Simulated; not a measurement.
Al(NCMe)H3 (C₂H₆AlN), relaxed as a singlet with RKS PBE-D4/def2-SVP, starting from the GFN2-xTB geometry. Force threshold 0.02 eV/Å.

Start:

| atom | x (Å) | y (Å) | z (Å) |
| --- | --- | --- | --- |
| Al1 | -0.9676 | -1.6253 | -1.4438 |
| C2 | 0.3117 | 0.5027 | 0.4626 |
| C3 | 0.8820 | 1.4873 | 1.3171 |
| N4 | -0.1450 | -0.2918 | -0.2242 |
| H5 | 1.6535 | 1.0295 | 1.9365 |
| H6 | 0.1058 | 1.9080 | 1.9566 |
| H7 | 1.3243 | 2.2804 | 0.7140 |
| H8 | -1.9476 | -0.6458 | -2.1824 |
| H9 | -1.5582 | -2.5793 | -0.3478 |
| H10 | 0.3412 | -2.0659 | -2.1884 |

| step | energy (eV) | largest force component (eV/Å) | SCF passes |
| --- | --- | --- | --- |
| 1 | -10244.7493 | 2.191 | 24 |
| 2 | -10244.8567 | 0.468 | 29 |
| 3 | -10244.8630 | 0.146 | 28 |
| 4 | -10244.8638 | 0.033 | 27 |
| 5 | -10244.8641 | 0.011 | 27 |

Force components are those of the run's own axes.

End:

Cartesian coordinates in Å:
```
Al -0.983 -1.650 -1.466
C 0.319 0.528 0.475
C 0.906 1.522 1.351
N -0.153 -0.271 -0.231
H 1.690 1.057 1.982
H 0.126 1.954 2.009
H 1.361 2.335 0.751
H -2.011 -0.693 -2.261
H -1.599 -2.652 -0.362
H 0.345 -2.129 -2.249
```

By distances, no bond broke or formed. The bond that changes most is Al1–H9, from 1.57 to 1.61 Å (atoms count from 1).

No frequencies were taken in this run, so the end may be a saddle point.

It took 8 s on 2 threads of Arm Neoverse V1 on a shared host.
